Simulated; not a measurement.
Values are calculated unless marked as measured or tabulated.
Problem. Coulomb parameter of the 5f shell of the curium ion Cm2+ in the model configuration [Rn] 5f7 6d1, as a second difference U = [E(n + 0.5) + E(n - 0.5) - 2 E(n)] / (0.5)^2 with all orbitals relaxed. "Bare": the charge of the atom changes with n. "Screened": the 6d shell takes up the change at fixed total charge, which measures U(5f,5f) + U(6d,6d) - 2 U(5f,6d). Code: a radial shooting solver on a logarithmic mesh with Libxc functionals. Model: Dirac Kohn-Sham, PBE, spin-unpolarised, spherical densities, point nucleus; open shells are shared between the two j in proportion to 2j + 1. Estimate both.

Solution. U(bare) = 13.259 eV, U(screened by 6d) = 2.559 eV.

Timing: 5 timed runs behind this took 0.21 to 0.23 s of wall time each (median 0.23 s), on one thread (processor not recorded).
